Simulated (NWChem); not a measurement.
System: AlH$_{3}$SOCl$_{2}$; SMILES of its parts S.[OH][Al]([Cl])[Cl]

Here is an NWChem input.

```
start job
memory heap 200 mb stack 900 mb global 1100 mb
geometry units angstroms noautoz
  Al     0.229533     0.136919    -0.432055
  Cl    -0.058392     2.084189     0.380076
  Cl     1.835617    -0.988370     0.398151
  O     -0.239974    -0.161274    -2.061060
  H      0.280549     0.187445    -2.795865
  S     -1.729032    -1.073874     0.533105
  H     -2.651625    -0.510361    -0.276323
  H     -1.603865    -2.175154    -0.238523
end
basis spherical
  * library def2-svp
end
dft
  xc xpbe96 cpbe96
  iterations 150
  mulliken
end
task dft energy
```

Output (shortened):

```
             Northwest Computational Chemistry Package (NWChem) 7.3.0
             --------------------------------------------------------

 C1  symmetry detected

                             Geometry "geometry" -> ""
                             -------------------------

 Output coordinates in angstroms (scale by  1.889725989 to convert to a.u.)

  No.       Tag          Charge          X              Y              Z
 ---- ---------------- ---------- -------------- -------------- --------------
    1 Al                  13.0000     0.27124386     0.03466210    -0.38403399
    2 Cl                  17.0000     0.83585044     1.91660315     0.43684072
    3 Cl                  17.0000     1.25810244    -1.66806769     0.42950432
    4 O                    8.0000    -0.28979164    -0.02740469    -2.01019513
    5 H                    1.0000     0.32489093     0.07409132    -2.74799688
    6 S                   16.0000    -2.00949040    -0.24384312     0.59280604
    7 H                    1.0000    -2.61328062     0.66122607    -0.20730992
    8 H                    1.0000    -2.36479997    -1.29029994    -0.18345256

 Effective nuclear repulsion energy (a.u.)     417.3398430625

  pbe96 is a nonlocal functional; adding pw91lda local functional.

                                 NWChem DFT Module
                                 -----------------

 Summary of "ao basis" -> "ao basis" (spherical)
 ------------------------------------------------------------------------------
       Tag                 Description            Shells   Functions and Types
 ---------------- ------------------------------  ------  ---------------------
 Al                         def2-svp                 8       18   4s3p1d
 Cl                         def2-svp                 8       18   4s3p1d
 O                          def2-svp                 6       14   3s2p1d
 H                          def2-svp                 3        5   2s1p
 S                          def2-svp                 8       18   4s3p1d

            General Information
            -------------------
          SCF calculation type: DFT
          Wavefunction type:  closed shell.
          No. of atoms     :     8
          No. of electrons :    74
           Alpha electrons :    37
            Beta electrons :    37
          Charge           :     0
          Spin multiplicity:     1
          Use of symmetry is: off; symmetry adaption is: off
          Maximum number of iterations: 150
          AO basis - number of functions:   101
                     number of shells:    47
          Convergence on energy requested:  1.00D-06
          Convergence on density requested:  1.00D-05
          Convergence on gradient requested:  5.00D-04

              XC Information
              --------------
          PerdewBurkeErnzerhof Exchange Functional  1.000
            Perdew 1991 LDA Correlation Functional  1.000 local
           PerdewBurkeErnz. Correlation Functional  1.000 non-local

             Grid Information
             ----------------
          Grid used for XC integration:  medium
          Radial quadrature: Mura-Knowles
          Angular quadrature: Lebedev.
          Tag              B.-S. Rad. Rad. Pts. Rad. Cut. Ang. Pts.
          ---              ---------- --------- --------- ---------
          Al                  1.25       88           9.0       590
          Cl                  1.00       88          12.0       590
          O                   0.60       49           9.0       434
          H                   0.35       45          11.0       434
          S                   1.00       88          11.0       590
          Grid pruning is: on
          Number of quadrature shells:   536
          Spatial weights used:  Erf1

      Superposition of Atomic Density Guess
      -------------------------------------

 Sum of atomic energies:       -1633.97476495

      Non-variational initial energy
      ------------------------------

 Total energy =   -1634.971048
 1-e energy   =   -3092.648230
 2-e energy   =    1040.337338
 HOMO         =      -0.364998
 LUMO         =       0.018529

     ---------------------------------------------
      Total Density - Mulliken Population Analysis
     ---------------------------------------------

    Atom       Charge   Shell Charges
 -----------   ------   -------------------------------------------------------
    1 Al  13    11.76   2.00  1.99  0.68  0.03  5.93  0.54  0.35  0.24
    2 Cl  17    17.51   2.00  1.99  1.23  0.72  5.94  2.19  3.43  0.01
    3 Cl  17    17.51   2.00  1.99  1.23  0.72  5.94  2.19  3.43  0.01
    4 O    8     8.91   1.99  1.11  0.65  3.15  2.01  0.00
    5 H    1     0.65   0.52  0.07  0.06
    6 S   16    16.09   2.00  1.99  1.17  0.62  5.94  1.71  2.63  0.03
    7 H    1     0.78   0.57  0.19  0.03
    8 H    1     0.78   0.57  0.19  0.03

   convergence    iter        energy       DeltaE   RMS-Dens  Diis-err
 ---------------- ----- ----------------- --------- --------- ---------
 d= 0,ls=0.0,diis     1  -1636.8176288125 -2.05D+03  2.00D-02  1.12D+00
 d= 0,ls=0.0,diis     2  -1636.5962153563  2.21D-01  1.37D-02  3.18D+00
 d= 0,ls=0.0,diis     3  -1636.9212726453 -3.25D-01  3.81D-03  1.65D-01
 d= 0,ls=0.0,diis     4  -1636.9348705270 -1.36D-02  1.78D-03  3.04D-02
 d= 0,ls=0.0,diis     5  -1636.9391605180 -4.29D-03  3.39D-04  1.02D-03
  Resetting Diis
 d= 0,ls=0.0,diis     6  -1636.9393060683 -1.46D-04  7.83D-05  6.84D-05
 d= 0,ls=0.0,diis     7  -1636.9393171383 -1.11D-05  2.84D-05  2.70D-06
 d= 0,ls=0.0,diis     8  -1636.9393168354  3.03D-07  1.78D-05  5.45D-06
 d= 0,ls=0.0,diis     9  -1636.9393174541 -6.19D-07  4.15D-06  4.29D-07

         Total DFT energy =    -1636.939317454116
      One electron energy =    -3096.350974132244
           Coulomb energy =     1151.930086551088
    Exchange-Corr. energy =     -109.858272935492
 Nuclear repulsion energy =      417.339843062533

 Numeric. integr. density =       74.000005868985

                       DFT Final Molecular Orbital Analysis
                       ------------------------------------

 Vector   35  Occ=2.000000D+00  E=-2.623718D-01
              MO Center=  5.5D-01,  1.7D-01, -3.4D-01, r^2= 4.9D+00
   Bfn.  Coefficient  Atom+Function         Bfn.  Coefficient  Atom+Function
  ----- ------------  ---------------      ----- ------------  ---------------
    31      0.361938  2 Cl pz                49      0.334124  3 Cl pz
    58      0.301459  4 O  px                28      0.274941  2 Cl pz
    46      0.254925  3 Cl pz                61      0.214032  4 O  px
    60      0.177000  4 O  pz                25      0.160409  2 Cl pz
    43      0.148618  3 Cl pz                13      0.124307  1 Al pz

 Vector   36  Occ=2.000000D+00  E=-2.602678D-01
              MO Center=  8.4D-01,  4.9D-02,  1.6D-01, r^2= 4.7D+00
   Bfn.  Coefficient  Atom+Function         Bfn.  Coefficient  Atom+Function
  ----- ------------  ---------------      ----- ------------  ---------------
    29      0.364746  2 Cl px                47     -0.322884  3 Cl px
    48     -0.269446  3 Cl py                26      0.266640  2 Cl px
    44     -0.234709  3 Cl px                45     -0.199996  3 Cl py
    59     -0.195980  4 O  py                30     -0.186811  2 Cl py
    23      0.156639  2 Cl px                27     -0.140162  2 Cl py

 Vector   37  Occ=2.000000D+00  E=-2.419704D-01
              MO Center=  4.2D-01,  5.0D-02, -7.1D-01, r^2= 4.5D+00
   Bfn.  Coefficient  Atom+Function         Bfn.  Coefficient  Atom+Function
  ----- ------------  ---------------      ----- ------------  ---------------
    59      0.433719  4 O  py                62      0.328272  4 O  py
    49     -0.289201  3 Cl pz                31      0.285616  2 Cl pz
    46     -0.206685  3 Cl pz                28      0.204186  2 Cl pz
    29      0.158160  2 Cl px                48     -0.157583  3 Cl py
    30     -0.126727  2 Cl py                47     -0.122123  3 Cl px

 Vector   38  Occ=0.000000D+00  E=-5.351049D-02
              MO Center= -2.2D+00, -2.7D-01,  2.4D-01, r^2= 2.7D+00
   Bfn.  Coefficient  Atom+Function         Bfn.  Coefficient  Atom+Function
  ----- ------------  ---------------      ----- ------------  ---------------
    85      0.899812  6 S  py                98      0.757795  8 H  s
    93     -0.751453  7 H  s                 92     -0.331667  7 H  s
    97      0.333211  8 H  s                 82      0.310520  6 S  py
    79      0.177353  6 S  py                12      0.159486  1 Al py
    88      0.132141  6 S  d -1              84     -0.113919  6 S  px

 Vector   39  Occ=0.000000D+00  E=-3.776713D-02
              MO Center= -2.1D+00, -2.6D-01, -1.6D-01, r^2= 4.4D+00
   Bfn.  Coefficient  Atom+Function         Bfn.  Coefficient  Atom+Function
  ----- ------------  ---------------      ----- ------------  ---------------
    77      1.016741  6 S  s                 93     -0.823261  7 H  s
    98     -0.816065  8 H  s                 86     -0.635815  6 S  pz
     4     -0.578755  1 Al s                 76      0.343362  6 S  s
    84     -0.297905  6 S  px                75     -0.225417  6 S  s
    92     -0.211713  7 H  s                 97     -0.208933  8 H  s

 Vector   40  Occ=0.000000D+00  E=-8.543888D-03
              MO Center=  3.4D-01,  4.8D-02, -8.6D-01, r^2= 5.2D+00
   Bfn.  Coefficient  Atom+Function         Bfn.  Coefficient  Atom+Function
  ----- ------------  ---------------      ----- ------------  ---------------
     4      0.667126  1 Al s                  3      0.540171  1 Al s
    57     -0.460098  4 O  s                 70      0.357321  5 H  s
    84     -0.328889  6 S  px                 2      0.281514  1 Al s
    77      0.271998  6 S  s                 30      0.252846  2 Cl py
    48     -0.244506  3 Cl py                93     -0.240142  7 H  s

[...]
```

Level: PBE/def2-SVP. Geometry: optimised at B3LYP/6-31G* (spherical d).
